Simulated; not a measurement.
Reaction: CH5SSi (SMILES [CH2]S[SiH3], doublet) → CH5SSi (SMILES CS[SiH2], doublet)
Each species at its own B3LYP-D3(BJ)/def2-TZVP minimum.

Wanted: isomerisation energy (electronic), in kJ/mol. UHF or UKS for unpaired electrons; spin-orbit terms are left out. CBS(X,Y): correlation extrapolated as X^-3, Hartree-Fock from the larger set. A bracket is a step between two methods taken in the basis named. Functionals run without relativity, which enters their misses. Double hybrids freeze cores in their MP2 part. '+ core + X2C': CCSD(T) terms for core correlation (cc-pwCVTZ, 1s frozen past Ne) and scalar relativity (cc-pVTZ-DK).

CCSD(T)/CBS(cc-pV(T+d)Z,cc-pV(Q+d)Z) + [CCSDT(Q) - CCSD(T)]/cc-pV(D+d)Z + core + X2C gives -37.2 kJ/mol.

### Question
How far off this value is PBE/def2-TZVPD, in which direction, and which of these levels come nearer: r2SCAN/def2-TZVPD, B3LYP/def2-TZVPD, wB97M-V/def2-TZVPD, B2PLYP/def2-TZVPD, CCSD(T)/CBS(cc-pV(T+d)Z,cc-pV(Q+d)Z) + core + X2C?

### Answer
PBE gives -45.2 kJ/mol, 8.0 kJ/mol below it. Differences of the others: r2SCAN/def2-TZVPD 1.7; B3LYP/def2-TZVPD 2.2; wB97M-V/def2-TZVPD 3.4; B2PLYP/def2-TZVPD 1.2; CCSD(T)/CBS(cc-pV(T+d)Z,cc-pV(Q+d)Z) + core + X2C 0.1 kJ/mol. Nearer than PBE: r2SCAN/def2-TZVPD, B3LYP/def2-TZVPD, wB97M-V/def2-TZVPD, B2PLYP/def2-TZVPD, CCSD(T)/CBS(cc-pV(T+d)Z,cc-pV(Q+d)Z) + core + X2C.
